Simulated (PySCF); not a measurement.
A geometry optimisation on `C(=C)=CCI`.

Computed with PBE0-D3(BJ)/def2-SVP geometry optimisation, gas phase, def2 core potentials past Kr (PySCF 2.14.0). Start geometry: GFN2-xTB. A driver script takes a list of jobs; this job's settings line and coordinates (Å) are shown.

Input:
```
{"job": {"xc": "PBE0", "basis": "def2-SVP", "d3": "d3bj", "grid": 1, "maxiter": 30, "shake": 0.01, "kind": "geom"}, "charge": 0, "multiplicity": 1}
C      1.836510    -0.985860     0.571180
C      0.668650    -0.360900     0.549380
C     -0.505170     0.230340     0.511400
C     -1.240430     0.405410    -0.726720
I     -1.267430     2.478730    -1.410160
H      1.894020    -2.018220     0.728300
H      2.750340    -0.425340     0.428300
H     -0.892230     0.657480     1.419140
H     -0.867330    -0.167560    -1.529200
H     -2.326490     0.164990    -0.562670
```

Output:
```
step   0  E = -452.77928394  max force = 0.044853
step   1  E = -452.78309995  max force = 0.011909
step   2  E = -452.78399353  max force = 0.011196
step   3  E = -452.78447247  max force = 0.004793
step   4  E = -452.78465682  max force = 0.001603
step   5  E = -452.78467589  max force = 0.000759
step   6  E = -452.78468196  max force = 0.000165
optimisation converged
```

Energies in Eh; «max force» is the largest Cartesian gradient component in Eh/bohr.

Question: Give the first gradient maximum in eV/Å.

Answer: With 1 Eh/bohr = 51.422 eV/Å, 2.306 eV/Å.

Question: How much energy does the optimisation release, in eV?

Answer: E(step 0) − E(last step) = 0.005398 Eh, which is 0.147 eV.

Summary of the converged run: final energy -452.78468 Eh after 6 steps; dipole 1.97 D.

Question: How long does this job take on one thread of an Arm Neoverse V2, no GPU, shared host with 192 logical CPUs at a one-minute load of 71? And the peak memory of the process?

Answer: About 34 s, with 0.45 GiB resident at the peak, the Python interpreter and its libraries included.
Labels such as C1 count atoms from 1, the log's own numbers from 0.
